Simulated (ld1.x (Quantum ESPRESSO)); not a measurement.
**Configuration tests for tellurium (RRKJ)**

- Element: tellurium
- Generator: ld1.x (Quantum ESPRESSO) 7.5
- Type: norm-conserving RRKJ (Kleinman–Bylander form)
- Functional: PBE
- Relativity: scalar-relativistic
- Frozen core: [Kr] 4d10
- Valence charge: 6
- Reference configuration: 5s1 5p5
- Partial waves: 5s (bound): rc 1.70 bohr; 5p (bound): rc 1.65 bohr
- Local potential: all-electron potential smoothed inside 1.40 bohr (lloc = -1)
- Core correction: a·sin(br)/r model core, default radius (core density twice the valence density)
- rho0: 0.02

Energies are relative to the spin-unpolarised reference configuration 5s1 5p5; without spin polarisation the order of configurations can differ from experiment.

| valence configuration | charge | ΔE all-electron (eV) | error AE − PS (meV) |
| --- | --- | --- | --- |
| 5s2 5p4 | 0 | -9.255 | +11 |
| 5s2 5p3 | +1 | 0.474 | -1.5 |
| 5s2 5p2 | +2 | 18.398 | +70 |
| 5s1 5p4 | +1 | 10.316 | +33 |
| 5s2 5p1 | +3 | 45.296 | +269 |
| 5s2 5p4.3 | -0.3 | -10.724 | +21 |
| 5s2 5p0 | +4 | 81.779 | -197 |

These tests converged, but a pseudo level misses the all-electron one widely, so the file describes the atom poorly there or has found another state: 5s2 5p0: empty 5p by 4.2 eV.

Note: ghost states, extra bound levels that the all-electron valence spectrum of the same l lacks: s at -103.0 eV, d at -14.6 eV, p at -2.81 eV. A true bound ghost makes a file unfit for plane-wave use.

The calculation behind this needed 1 s (wall time) on one thread (processor not recorded).
